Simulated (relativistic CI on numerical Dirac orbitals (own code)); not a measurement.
# Line list: Electric-dipole lines, Ds XCIX

Method of calculation: Dirac-Coulomb-Breit CI, orbitals from a KLI potential per configuration, model QED (radiative potential, 1s self-energy scaled to tabulated hydrogen-like ionisation energies), unscaled Slater integrals (own radial code, finite nucleus).

CI space (outside the closed core [Ne]): 3s2, 3s.3p, 3p2, 3s.3d, 3d2, 3p.3d, 3p.4s, 3s.4s, 3d.4s, 3s.4p, 3s.4d, 3s.4f, 3s.5s, 3s.5p, 4s2, 3s.5d. Levels of other configurations are missing.

```
λ vac (Å)             Lower             Upper   A (s⁻¹)  log gf  S velocity/length
   1.6453   3s.3p 3P°_2 [5]   3s.4d 3D_3 [46]  6.71e+14    0.28               0.99
   1.6582   3s.3p 1P°_1 [6]   3s.4d 1D_2 [47]  6.00e+14    0.09               0.99
   1.7017      3p2 1D_2 [7]  3s.4f 3F°_3 [49]  5.20e+14    0.20               0.99
   1.7102    3s.3d 3D_1 [9]  3s.4f 3F°_2 [48]  1.22e+15    0.43               0.99
   1.7186   3s.3d 3D_2 [10]  3s.4f 3F°_3 [49]  8.60e+14    0.43               0.99
   1.8139   3s.3d 3D_3 [13]  3s.4f 3F°_4 [50]  1.38e+15    0.79               0.99
   1.8191   3s.3d 1D_2 [14]  3s.4f 1F°_3 [51]  1.32e+15    0.66               0.99
   2.0886   3s.3p 3P°_2 [5]   3s.4s 3S_1 [36]  3.78e+14   -0.13               0.99
   3.9729   3s.3p 3P°_1 [3]   3s.3d 3D_2 [10]  2.00e+14    0.37               1.01
   3.9744  3p.3d 3F°_2 [11]     3d2 3F_2 [23]  9.08e+13    0.03               1.01
   3.9869   3s.3p 3P°_0 [2]    3s.3d 3D_1 [9]  8.14e+13   -0.24               1.02
   3.9936   3s.3p 3P°_2 [5]     3p2 3P_2 [17]  1.18e+14    0.15               1.00
   4.0002      3p2 1D_2 [7]  3p.3d 3D°_2 [19]  1.00e+14    0.08               1.01
   4.0074      3p2 3P_0 [4]  3p.3d 3D°_1 [12]  1.19e+14   -0.07               1.03
   4.0104  3p.3d 3F°_3 [16]     3d2 1G_4 [31]  8.48e+13    0.27               1.06
   4.0184      3s2 1S_0 [1]   3s.3p 1P°_1 [6]  1.58e+14    0.06               1.00
   4.0622  3p.3d 3D°_1 [12]     3d2 3F_2 [23]  8.61e+13    0.03               1.04
   4.0657   3s.3d 3D_3 [13]  3p.3d 3F°_4 [25]  1.13e+14    0.40               1.00
   4.0744   3s.3p 1P°_1 [6]     3p2 3P_2 [17]  1.16e+14    0.16               1.00
   4.0750   3s.3d 3D_2 [10]  3p.3d 3F°_3 [20]  1.97e+14    0.53               1.02
```

Terms are leading LS components. Brackets give the number of a level in order of energy, since labels repeat. The list gives strong lines, with weight on those to low levels. Levels whose partners in the same complex of configurations lie outside the list can be far off, and so can their lines. Rates are taken at the computed energies, electric ones in the length gauge. A velocity-to-length ratio far from 1 marks an uncertain rate.

At this charge energies of transitions that change n are usually good to better than 1 %, and those within a shell (Δn = 0) to a few per cent.

LS names give the leading component of a level, which can be under half, so a name can repeat, a term be missing and a line seem to break the LS rules.

Run time: the run behind this needed 0.62 s (wall time) on one thread (processor not recorded).
